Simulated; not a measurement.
Species: the thorium ion Th3+. Configuration: [Rn] 5f1 (the NIST ground configuration).

Calculated with a radial shooting solver on a logarithmic mesh with Libxc functionals: Dirac Kohn-Sham, PBEsol, spin-unpolarised, spherical densities, finite nucleus; open shells are shared between the two j in proportion to 2j + 1; Fermi nuclear charge, rms radius 5.7848 fm.

Energy parts (hartree):
part                       energy
total                 -26514.1937
kinetic                32058.4474
electron-nucleus      -67989.9292
Hartree                 9869.5701
exchange-correlation    -452.2820

Orbitals (lengths in bohr, moments of r in powers of bohr):
orbital	occ.	eigenvalue (hartree)	<r>	<1/r>
1s1/2	2	-4029.458	0.01411	117.8
2s1/2	2	-747.0101	0.05849	29.65
2p1/2	2	-720.5554	0.04747	29.63
2p3/2	4	-594.4749	0.05742	22.21
3s1/2	2	-187.6634	0.1522	10.81
3p1/2	2	-175.4849	0.1431	10.73
3p3/2	4	-146.6115	0.1610	8.774
3d3/2	4	-126.8939	0.1390	8.678
3d5/2	6	-120.9652	0.1444	8.274
4s1/2	2	-47.63821	0.3317	4.631
4p1/2	2	-42.16170	0.3304	4.524
4p3/2	4	-34.71742	0.3665	3.849
4d3/2	4	-25.87432	0.3644	3.667
4d5/2	6	-24.49681	0.3753	3.525
4f5/2	6	-12.89280	0.3677	3.248
4f7/2	8	-12.54164	0.3732	3.195
5s1/2	2	-10.99375	0.6986	2.035
5p1/2	2	-8.90368	0.7291	1.924
5p3/2	4	-7.19714	0.8089	1.676
5d3/2	4	-4.13133	0.9168	1.448
5d5/2	6	-3.88163	0.9458	1.396
5f5/2	0.428571	-0.84243	1.563	0.8470
5f7/2	0.571429	-0.81906	1.600	0.8273
6s1/2	2	-2.38329	1.546	0.8571
6p1/2	2	-1.78622	1.722	0.7610
6p3/2	4	-1.50045	1.930	0.6662
6d3/2	0	-0.80198	2.607	0.4854
6d5/2	0	-0.77496	2.687	0.4699
7s1/2	0	-0.76282	3.407	0.3761
7p1/2	0	-0.60530	3.900	0.3276
7p3/2	0	-0.54672	4.259	0.2985

The highest occupied level is 5f7/2 at -22.288 eV. The density falls to 0.001 e/bohr^3 at r = 3.67 bohr.

Time and hardware: the run behind this took 0.29 s on one thread (processor not recorded).
